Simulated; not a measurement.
**Nudged elastic band run: Cl$_{3}$FH$_{4}$OW**

Input file:

```yaml
crystal:
  periodic: [false, false, false]
  atoms:
    - { symbol: W, position_ang: [-0.264153, -0.099938, -0.334688] }
    - { symbol: H, position_ang: [0.419934, 0.960876, 0.792611] }
    - { symbol: Cl, position_ang: [2.01835, -0.268836, -0.794006] }
    - { symbol: Cl, position_ang: [-1.094267, 1.99164, -0.829498] }
    - { symbol: F, position_ang: [-2.054167, -0.682718, -0.367107] }
    - { symbol: Cl, position_ang: [0.080136, -1.816605, 1.199979] }
    - { symbol: H, position_ang: [-0.069043, -0.014446, -2.011507] }
    - { symbol: O, position_ang: [1.815722, 1.477918, 2.241716] }
    - { symbol: H, position_ang: [2.459688, 1.167716, 1.574392] }
    - { symbol: H, position_ang: [1.634299, 0.660593, 2.746508] }
basis:
  gaussian: { orbitals: def2-SVP }
hamiltonian:
  xc: pbe
  dispersion: d4
neb:
  order_check: false
  images: 7
  f_tol: 0.03
  max_iterations: 60
  final_atoms:
    - { symbol: W, position_ang: [-0.04067111, 0.37644433, -0.29229617] }
    - { symbol: H, position_ang: [1.08156743, -0.55166309, 3.4485564] }
    - { symbol: Cl, position_ang: [2.22503681, 0.35755602, -1.22182972] }
    - { symbol: Cl, position_ang: [-0.90029298, 1.77332734, -1.88888008] }
    - { symbol: F, position_ang: [-1.72728001, 0.48832228, 0.55243325] }
    - { symbol: Cl, position_ang: [0.07522453, -1.75174921, 0.54167184] }
    - { symbol: H, position_ang: [0.17664861, -0.52944638, -1.69420201] }
    - { symbol: O, position_ang: [0.96882691, 1.46003438, 0.85499374] }
    - { symbol: H, position_ang: [1.92944141, 1.55352768, 0.60895555] }
    - { symbol: H, position_ang: [1.1579974, 0.19984665, 3.3089972] }
  initial_path:
    images:
      - { positions_ang: [[-0.264153, -0.099938, -0.334688], [0.419934, 0.960876, 0.792611], [2.01835, -0.268836, -0.794006], [-1.094267, 1.99164, -0.829498], [-2.054167, -0.682718, -0.367107], [0.080136, -1.816605, 1.199979], [-0.069043, -0.014446, -2.011507], [1.815722, 1.477918, 2.241716], [2.459688, 1.167716, 1.574392], [1.634299, 0.660593, 2.746508]] }
      - { positions_ang: [[-0.19596077, -0.09299341, -0.23654586], [0.32716236, 0.76749759, 1.12224662], [2.11261912, -0.19275231, -0.59612791], [-0.84713571, 2.0678643, -0.68194064], [-2.00035407, -0.55091189, -0.24917682], [0.09084542, -1.97266787, 0.98874167], [-0.05798554, -0.08278479, -1.92068541], [1.71656729, 1.50907194, 1.81394347], [2.38994305, 1.18902561, 1.45439581], [1.41079785, 0.73485084, 2.52354907]] }
      - { positions_ang: [[-0.12776854, -0.08604883, -0.13840372], [0.23439071, 0.57411919, 1.45188225], [2.20688824, -0.11666862, -0.39824982], [-0.60000441, 2.14408859, -0.53438328], [-1.94654113, -0.41910579, -0.13124664], [0.10155483, -2.12873075, 0.77750434], [-0.04692808, -0.15112358, -1.82986381], [1.61741257, 1.54022588, 1.38617093], [2.3201981, 1.21033522, 1.33439961], [1.18729671, 0.80910869, 2.30059014]] }
      - { positions_ang: [[-0.05957631, -0.07910424, -0.04026158], [0.14161907, 0.38074078, 1.78151787], [2.30115736, -0.04058493, -0.20037173], [-0.35287312, 2.22031289, -0.38682592], [-1.8927282, -0.28729968, -0.01331646], [0.11226425, -2.28479362, 0.566267], [-0.03587061, -0.21946237, -1.73904222], [1.51825786, 1.57137982, 0.9583984], [2.25045315, 1.23164483, 1.21440342], [0.96379556, 0.88336653, 2.07763122]] }
      - { positions_ang: [[0.00861592, -0.07215966, 0.05788056], [0.04884742, 0.18736238, 2.11115349], [2.39542648, 0.03549876, -0.00249364], [-0.10574183, 2.29653718, -0.23926856], [-1.83891526, -0.15549358, 0.10461372], [0.12297367, -2.44085649, 0.35502967], [-0.02481315, -0.28780115, -1.64822062], [1.41910314, 1.60253376, 0.53062586], [2.1807082, 1.25295444, 1.09440723], [0.74029441, 0.95762437, 1.85467229]] }
      - { positions_ang: [[-0.00370584, 0.03999134, -0.02966362], [0.30702743, 0.00260601, 2.44550422], [2.35282906, 0.11601307, -0.30732766], [-0.30437962, 2.16573472, -0.65167144], [-1.81100645, 0.00546039, 0.21656861], [0.11103638, -2.26857967, 0.40169021], [0.02555229, -0.34821246, -1.65971597], [1.30653408, 1.56690891, 0.61171783], [2.1178915, 1.32809775, 0.97304431], [0.84472016, 0.76817994, 2.21825352]] }
      - { positions_ang: [[-0.0160276, 0.15214234, -0.1172078], [0.56520743, -0.18215036, 2.77985494], [2.31023164, 0.19652739, -0.61216168], [-0.5030174, 2.03493226, -1.06407432], [-1.78309763, 0.16641435, 0.32852349], [0.0990991, -2.09630285, 0.44835075], [0.07591773, -0.40862377, -1.67121132], [1.19396502, 1.53128407, 0.6928098], [2.05507481, 1.40324106, 0.85168139], [0.9491459, 0.57873551, 2.58183474]] }
      - { positions_ang: [[-0.02834935, 0.26429333, -0.20475198], [0.82338743, -0.36690672, 3.11420567], [2.26763422, 0.2770417, -0.9169957], [-0.70165519, 1.9041298, -1.4764772], [-1.75518882, 0.32736832, 0.44047837], [0.08716181, -1.92402603, 0.4950113], [0.12628317, -0.46903508, -1.68270666], [1.08139597, 1.49565922, 0.77390177], [1.99225811, 1.47838437, 0.73031847], [1.05357165, 0.38929108, 2.94541597]] }
      - { positions_ang: [[-0.04067111, 0.37644433, -0.29229617], [1.08156743, -0.55166309, 3.4485564], [2.22503681, 0.35755602, -1.22182972], [-0.90029298, 1.77332734, -1.88888008], [-1.72728001, 0.48832228, 0.55243325], [0.07522453, -1.75174921, 0.54167184], [0.17664861, -0.52944638, -1.69420201], [0.96882691, 1.46003438, 0.85499374], [1.92944141, 1.55352768, 0.60895555], [1.1579974, 0.19984665, 3.3089972]] }
```

Run as:

```bash
$ dft run input.yaml --threads 4 --pin off --max-ram 5120MiB --backend cpu --events-out ev --progress --plain --runs-dir out
```

Output, in part (warnings, iteration lines):

```
NEB end point (image 0): max|allowed force component| = 2.032e-2 eV/Å (the criterion of neb.relax_end_points is 1.000e-2)
NEB end point (image 8): max|allowed force component| = 2.662e-2 eV/Å (the criterion of neb.relax_end_points is 1.000e-2)
NEB iter   1: max|band force component| = 1.862e1 eV/Å  barrier→ = 8.0957 eV  barrier← = 9.0452 eV  Δτ_max = 0.2000 Å  (934 SCF iters)
NEB iter   2: max|band force component| = 4.386e0 eV/Å  barrier→ = 4.9518 eV  barrier← = 5.9013 eV  Δτ_max = 0.1990 Å  (324 SCF iters)
NEB iter   3: max|band force component| = 3.510e0 eV/Å  barrier→ = 3.1961 eV  barrier← = 4.1455 eV  Δτ_max = 0.2000 Å  (307 SCF iters)
NEB iter   4: max|band force component| = 4.895e0 eV/Å  barrier→ = 1.8991 eV  barrier← = 2.8486 eV  Δτ_max = 0.1002 Å  (300 SCF iters)
NEB iter   5: max|band force component| = 1.723e0 eV/Å  barrier→ = 1.2875 eV  barrier← = 2.2369 eV  Δτ_max = 0.2000 Å  (270 SCF iters)
NEB iter   6: max|band force component| = 1.216e0 eV/Å  barrier→ = 0.8379 eV  barrier← = 1.7873 eV  Δτ_max = 0.1978 Å  (291 SCF iters)
NEB iter   7: max|band force component| = 1.084e0 eV/Å  barrier→ = 0.5705 eV  barrier← = 1.5200 eV  Δτ_max = 0.1998 Å  (284 SCF iters)
NEB iter   8: max|band force component| = 1.762e0 eV/Å  barrier→ = 0.2874 eV  barrier← = 1.2368 eV  Δτ_max = 0.1003 Å  (263 SCF iters)
NEB iter   9: max|band force component| = 1.597e0 eV/Å  barrier→ = 0.1321 eV  barrier← = 1.0816 eV  Δτ_max = 0.1005 Å  (268 SCF iters)
NEB iter  10: max|band force component| = 2.478e0 eV/Å  barrier→ = 0.0786 eV  barrier← = 1.0281 eV  Δτ_max = 0.0502 Å  (269 SCF iters)
NEB iter  11: max|band force component| = 1.007e0 eV/Å  barrier→ = 0.0474 eV  barrier← = 0.9969 eV  Δτ_max = 0.0999 Å  (239 SCF iters)
NEB iter  12: max|band force component| = 9.405e-1 eV/Å  barrier→ = 0.0445 eV  barrier← = 0.9940 eV  Δτ_max = 0.1000 Å  (267 SCF iters)
NEB iter  13: max|band force component| = 5.959e-1 eV/Å  barrier→ = 0.0416 eV  barrier← = 0.9911 eV  Δτ_max = 0.0999 Å  (247 SCF iters)
NEB iter  14: max|band force component| = 5.588e-1 eV/Å  barrier→ = 0.0419 eV  barrier← = 0.9914 eV  Δτ_max = 0.1001 Å  (243 SCF iters)
NEB iter  15: max|band force component| = 4.156e-1 eV/Å  barrier→ = 0.0421 eV  barrier← = 0.9915 eV  CI = image 1  Δτ_max = 0.0997 Å  (240 SCF iters)
NEB iter  16: max|band force component| = 4.510e-1 eV/Å  barrier→ = 0.0513 eV  barrier← = 1.0008 eV  CI = image 1  Δτ_max = 0.0998 Å  (242 SCF iters)
NEB iter  17: max|band force component| = 4.596e-1 eV/Å  barrier→ = 0.0600 eV  barrier← = 1.0095 eV  CI = image 1  Δτ_max = 0.0994 Å  (244 SCF iters)
NEB iter  18: max|band force component| = 4.020e-1 eV/Å  barrier→ = 0.0761 eV  barrier← = 1.0256 eV  CI = image 1  Δτ_max = 0.1022 Å  (244 SCF iters)
NEB iter  19: max|band force component| = 2.925e-1 eV/Å  barrier→ = 0.0900 eV  barrier← = 1.0395 eV  CI = image 1  Δτ_max = 0.1028 Å  (252 SCF iters)
NEB iter  20: max|band force component| = 1.985e-1 eV/Å  barrier→ = 0.1037 eV  barrier← = 1.0532 eV  CI = image 1  Δτ_max = 0.1024 Å  (257 SCF iters)
NEB iter  21: max|band force component| = 2.858e-1 eV/Å  barrier→ = 0.1027 eV  barrier← = 1.0522 eV  CI = image 1  Δτ_max = 0.0502 Å  (257 SCF iters)
NEB iter  22: max|band force component| = 1.834e0 eV/Å  barrier→ = 0.0952 eV  barrier← = 1.0446 eV  CI = image 4  Δτ_max = 0.0505 Å  (246 SCF iters)
NEB iter  23: max|band force component| = 3.961e-1 eV/Å  barrier→ = 0.0923 eV  barrier← = 1.0417 eV  CI = image 1  Δτ_max = 0.1016 Å  (247 SCF iters)
NEB iter  24: max|band force component| = 1.491e0 eV/Å  barrier→ = 0.3485 eV  barrier← = 1.2979 eV  CI = image 4  Δτ_max = 0.0503 Å  (249 SCF iters)
NEB iter  25: max|band force component| = 1.384e0 eV/Å  barrier→ = 0.2810 eV  barrier← = 1.2304 eV  CI = image 4  Δτ_max = 0.1011 Å  (241 SCF iters)
NEB iter  26: max|band force component| = 1.085e0 eV/Å  barrier→ = 0.1960 eV  barrier← = 1.1455 eV  CI = image 4  Δτ_max = 0.2000 Å  (262 SCF iters)
NEB iter  27: max|band force component| = 1.310e0 eV/Å  barrier→ = 0.2984 eV  barrier← = 1.2478 eV  CI = image 4  Δτ_max = 0.2000 Å  (267 SCF iters)
NEB iter  28: max|band force component| = 2.024e0 eV/Å  barrier→ = 0.6945 eV  barrier← = 1.6439 eV  CI = image 4  Δτ_max = 0.2000 Å  (265 SCF iters)
NEB iter  29: max|band force component| = 9.786e-1 eV/Å  barrier→ = 0.5251 eV  barrier← = 1.4745 eV  CI = image 4  Δτ_max = 0.2000 Å  (242 SCF iters)
NEB iter  30: max|band force component| = 1.019e0 eV/Å  barrier→ = 0.4638 eV  barrier← = 1.4132 eV  CI = image 4  Δτ_max = 0.1007 Å  (259 SCF iters)
NEB iter  31: max|band force component| = 6.014e-1 eV/Å  barrier→ = 0.4313 eV  barrier← = 1.3807 eV  CI = image 4  Δτ_max = 0.1008 Å  (254 SCF iters)
NEB iter  32: max|band force component| = 2.849e-1 eV/Å  barrier→ = 0.4179 eV  barrier← = 1.3673 eV  CI = image 4  Δτ_max = 0.2000 Å  (252 SCF iters)
NEB iter  33: max|band force component| = 7.958e-1 eV/Å  barrier→ = 0.4122 eV  barrier← = 1.3617 eV  CI = image 4  Δτ_max = 0.1019 Å  (260 SCF iters)
NEB iter  34: max|band force component| = 9.303e-1 eV/Å  barrier→ = 0.4097 eV  barrier← = 1.3592 eV  CI = image 4  Δτ_max = 0.2000 Å  (260 SCF iters)
NEB iter  35: max|band force component| = 1.068e0 eV/Å  barrier→ = 0.4089 eV  barrier← = 1.3584 eV  CI = image 4  Δτ_max = 0.2000 Å  (249 SCF iters)
NEB iter  36: max|band force component| = 1.019e0 eV/Å  barrier→ = 0.4086 eV  barrier← = 1.3580 eV  CI = image 4  Δτ_max = 0.2000 Å  (257 SCF iters)
NEB iter  37: max|band force component| = 8.587e-1 eV/Å  barrier→ = 0.4084 eV  barrier← = 1.3578 eV  CI = image 4  Δτ_max = 0.1993 Å  (257 SCF iters)
NEB iter  38: max|band force component| = 6.390e-1 eV/Å  barrier→ = 0.4082 eV  barrier← = 1.3577 eV  CI = image 4  Δτ_max = 0.2000 Å  (261 SCF iters)
NEB iter  39: max|band force component| = 7.018e-1 eV/Å  barrier→ = 0.4082 eV  barrier← = 1.3576 eV  CI = image 4  Δτ_max = 0.1003 Å  (260 SCF iters)
NEB iter  40: max|band force component| = 5.997e-1 eV/Å  barrier→ = 0.4081 eV  barrier← = 1.3576 eV  CI = image 4  Δτ_max = 0.0997 Å  (244 SCF iters)
NEB iter  41: max|band force component| = 5.286e-1 eV/Å  barrier→ = 0.4081 eV  barrier← = 1.3575 eV  CI = image 4  Δτ_max = 0.2000 Å  (251 SCF iters)
NEB iter  42: max|band force component| = 6.480e-1 eV/Å  barrier→ = 0.4081 eV  barrier← = 1.3575 eV  CI = image 4  Δτ_max = 0.1971 Å  (253 SCF iters)
NEB iter  43: max|band force component| = 8.178e-1 eV/Å  barrier→ = 0.4081 eV  barrier← = 1.3575 eV  CI = image 4  Δτ_max = 0.1927 Å  (247 SCF iters)
NEB iter  44: max|band force component| = 9.314e-1 eV/Å  barrier→ = 0.4081 eV  barrier← = 1.3575 eV  CI = image 4  Δτ_max = 0.1005 Å  (248 SCF iters)
NEB iter  45: max|band force component| = 4.018e-1 eV/Å  barrier→ = 0.4081 eV  barrier← = 1.3575 eV  CI = image 4  Δτ_max = 0.1950 Å  (235 SCF iters)
NEB iter  46: max|band force component| = 4.065e-1 eV/Å  barrier→ = 0.4081 eV  barrier← = 1.3575 eV  CI = image 4  Δτ_max = 0.0979 Å  (213 SCF iters)
NEB iter  47: max|band force component| = 3.249e-1 eV/Å  barrier→ = 0.4081 eV  barrier← = 1.3575 eV  CI = image 4  Δτ_max = 0.0450 Å  (201 SCF iters)
NEB iter  48: max|band force component| = 2.213e-1 eV/Å  barrier→ = 0.4081 eV  barrier← = 1.3575 eV  CI = image 4  Δτ_max = 0.0588 Å  (201 SCF iters)
NEB iter  49: max|band force component| = 9.284e-2 eV/Å  barrier→ = 0.4081 eV  barrier← = 1.3575 eV  CI = image 4  Δτ_max = 0.0485 Å  (202 SCF iters)
NEB iter  50: max|band force component| = 8.906e-2 eV/Å  barrier→ = 0.4081 eV  barrier← = 1.3575 eV  CI = image 4  Δτ_max = 0.0974 Å  (215 SCF iters)
NEB iter  51: max|band force component| = 1.179e-1 eV/Å  barrier→ = 0.4081 eV  barrier← = 1.3575 eV  CI = image 4  Δτ_max = 0.0472 Å  (205 SCF iters)
NEB iter  52: max|band force component| = 6.112e-2 eV/Å  barrier→ = 0.4081 eV  barrier← = 1.3575 eV  CI = image 4  Δτ_max = 0.0971 Å  (199 SCF iters)
NEB iter  53: max|band force component| = 1.102e-1 eV/Å  barrier→ = 0.4081 eV  barrier← = 1.3575 eV  CI = image 4  Δτ_max = 0.0471 Å  (190 SCF iters)
NEB iter  54: max|band force component| = 1.885e-1 eV/Å  barrier→ = 0.4081 eV  barrier← = 1.3575 eV  CI = image 4  Δτ_max = 0.0485 Å  (201 SCF iters)
NEB iter  55: max|band force component| = 1.177e-1 eV/Å  barrier→ = 0.4081 eV  barrier← = 1.3575 eV  CI = image 4  Δτ_max = 0.0972 Å  (201 SCF iters)
NEB iter  56: max|band force component| = 1.445e-1 eV/Å  barrier→ = 0.4081 eV  barrier← = 1.3575 eV  CI = image 4  Δτ_max = 0.0964 Å  (211 SCF iters)
NEB iter  57: max|band force component| = 1.732e-1 eV/Å  barrier→ = 0.4081 eV  barrier← = 1.3575 eV  CI = image 4  Δτ_max = 0.0963 Å  (225 SCF iters)
NEB iter  58: max|band force component| = 1.645e-1 eV/Å  barrier→ = 0.4081 eV  barrier← = 1.3575 eV  CI = image 4  Δτ_max = 0.0485 Å  (207 SCF iters)
NEB iter  59: max|band force component| = 1.482e-1 eV/Å  barrier→ = 0.4081 eV  barrier← = 1.3575 eV  CI = image 4  Δτ_max = 0.0489 Å  (199 SCF iters)
NEB iter  60: max|band force component| = 1.170e-1 eV/Å  barrier→ = 0.4082 eV  barrier← = 1.3577 eV  CI = image 4  Δτ_max = 0.0486 Å  (220 SCF iters)
Error: NEB band did not converge after 60 iterations: max|band force component| = 1.17e-1 eV/Å (threshold 3.0e-2); raise `neb.max_iterations` in a new run, which can start from the last band evaluated (`neb.initial_path`, with `crystal.atoms` and `neb.final_atoms` set to its first and last images), …
```

It did not converge within its limit. The band didn't meet its force threshold, so its energies are provisional: the largest band force was still 0.12 eV/Å, and over the last iterations the top stayed at 0.41 eV. Neighbouring images lie up to 3.2 Å apart, so the band is torn or far too coarse. Inner images lie below an end point, which means an intermediate or an end that isn't the lowest structure nearby. The orbitals stay closed-shell, which can raise the energy where a bond breaks towards radicals; this wasn't checked here.

Final band (atoms are numbered from 1 in the order of the input):

| image | path coordinate (Å) | energy (eV) | W1–H2 (Å) | O8–H10 (Å) | W1–O8 (Å) |
| --- | --- | --- | --- | --- | --- |
| 0 | 0.00 | 0.00 | 1.69 | 0.98 | 3.67 |
| 1 | 3.23 | -0.68 | 1.69 | 0.99 | 2.28 |
| 2 | 6.46 | -0.51 | 1.69 | 0.99 | 2.39 |
| 3 | 9.66 | -0.26 | 1.68 | 1.00 | 2.32 |
| 4 | 12.86 | 0.41 | 1.96 | 1.34 | 2.11 |
| 5 | 14.47 | -0.60 | 2.69 | 2.19 | 1.90 |
| 6 | 16.08 | -0.93 | 3.48 | 2.76 | 1.87 |
| 7 | 17.70 | -0.94 | 3.97 | 2.76 | 1.87 |
| 8 | 19.31 | -0.95 | 4.01 | 2.77 | 1.87 |

The run took 16 min on 4 threads of Arm Neoverse V2, on a shared host, peak memory 0.22 GiB.
